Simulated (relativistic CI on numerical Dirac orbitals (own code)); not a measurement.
# Radial parameters of Ds63+

Method of calculation: Dirac-Coulomb-Breit CI, KLI orbitals optimised for each configuration, model QED (radiative potential, 1s self-energy scaled to tabulated hydrogen-like ionisation energies), unscaled Slater integrals (own radial code, finite nucleus).

Slater integrals F^k, G^k are unscaled and averaged over j, outside the closed core [Ar] 3d10; ζ comes from projecting the Hamiltonian with its Breit term on Σ l·s of the shell.

- 4s2.4p6.4d10.4f: ζ(4f) = 97298 cm⁻¹; <r>(4f) = 0.2267, <r^2>(4f) = 0.05804 (bohr units).
- 4s2.4p6.4d9.4f2: ζ(4d) = 434000, F^2(4f,4f) = 473120, F^4(4f,4f) = 311550, F^6(4f,4f) = 228910, F^2(4d,4f) = 405810, F^4(4d,4f) = 262510, G^1(4d,4f) = 391830, G^3(4d,4f) = 277000, G^5(4d,4f) = 205600, ζ(4f) = 96781 cm⁻¹; <r>(4d) = 0.2476, <r^2>(4d) = 0.07033, <r>(4f) = 0.2269, <r^2>(4f) = 0.05817 (bohr units).
- 4s2.4p5.4d10.4f2: ζ(4p) = 4.1403e+06, F^2(4f,4f) = 473130, F^4(4f,4f) = 311560, F^6(4f,4f) = 228910, F^2(4p,4f) = 415200, G^2(4p,4f) = 319250, G^4(4p,4f) = 236580, ζ(4f) = 96557 cm⁻¹; <r>(4p) = 0.2431, <r^2>(4p) = 0.06755, <r>(4f) = 0.2269, <r^2>(4f) = 0.05817 (bohr units).

Averages of the first 10 configurations, taken without configuration mixing, which lowers the lowest level and can move excited configurations by several eV; other configurations of the list can lie among them:

| Configuration | Parity | States | Average energy above the lowest level (eV) |
| --- | --- | --- | --- |
| 4s2.4p6.4d10.4f | odd | 14 | 25.0 |
| 4s2.4p6.4d9.4f2 | even | 910 | 494.5 |
| 4s2.4p5.4d10.4f2 | odd | 546 | 1185.7 |
| 4s2.4p6.4d10.5s | even | 2 | 784.6 |
| 4s2.4p4.4d10.4f3 | odd | 5460 | 2348.3 |
| 4s2.4p6.4d10.5p | odd | 6 | 1108.9 |
| 4s.4p6.4d10.4f2 | even | 182 | 1933.2 |
| 4s2.4p6.4d9.4f.5s | odd | 280 | 1248.4 |
| 4s2.4p6.4d8.4f2.5s | even | 8190 | 1717.1 |
| 4s2.4p6.4d10.5d | even | 10 | 1413.0 |

Time and hardware: the calculation behind this needed 2.8 s (wall time) on one thread (processor not recorded).
